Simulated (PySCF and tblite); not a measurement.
The numbers below are computed, except where a source is named.
C₆H₆F₂O, numbered as in [CH:1]#[C:2][C@@H:3]1[CH2:4][O:5][CH2:6][C:7]1([F:8])[F:9].

Conformers came from 200 starts (ETKDG and KDG, MMFF94s, GFN2-xTB); geometries are GFN2-xTB. Energies: PBE0-D3(BJ)/def2-SVP (IEF-PCM, acetonitrile), with GFN2-xTB thermal terms (modes under about 100 cm⁻¹ blended into free rotors). Symmetry numbers and mirror images are counted. Conformers within 2.5 kcal/mol (GFN2-xTB free energy) were kept, 4 at most. Run with PySCF (density fitting) and tblite.

Rotational constants are equilibrium values for the commonest isotopes; dipoles come from the energy level named and are polarised by its solvent model.

The 5-ring runs over atoms 3–4–5–6–7.

```tsv
conformer	shape	symmetry
1	5-ring between envelope and twist (ring torsions 41, -32, 9, 14, -33°)	C1
2	5-ring envelope (ring torsions -40, 28, -5, -17, 34°)	C1
```

Q: Give the rotational constants and dipole components.

A: 
```csv
conformer,A (MHz),B (MHz),C (MHz),abs μa (D),abs μb (D),abs μc (D),κ,Ic−Ia−Ib (u Å²)
1,2282,1594,1156,0.35,1.48,0.15,-0.22,-101.5
2,2177,1674,1246,0.19,1.16,1.20,-0.08,-128.2
```

Q: Which type of transition is strongest for conformer 1?

A: b-type, since that component is clearly the largest; the top is asymmetric (κ = -0.22).


Conformer gaps in def2-SVP on xTB geometries can be 2 kcal/mol too large for S=O, P=O and other polar bonds.

Run time: the calculation behind this (15 atoms in its input) took 62 s (wall time) on one thread of Arm Neoverse V2. The host was shared with other jobs.
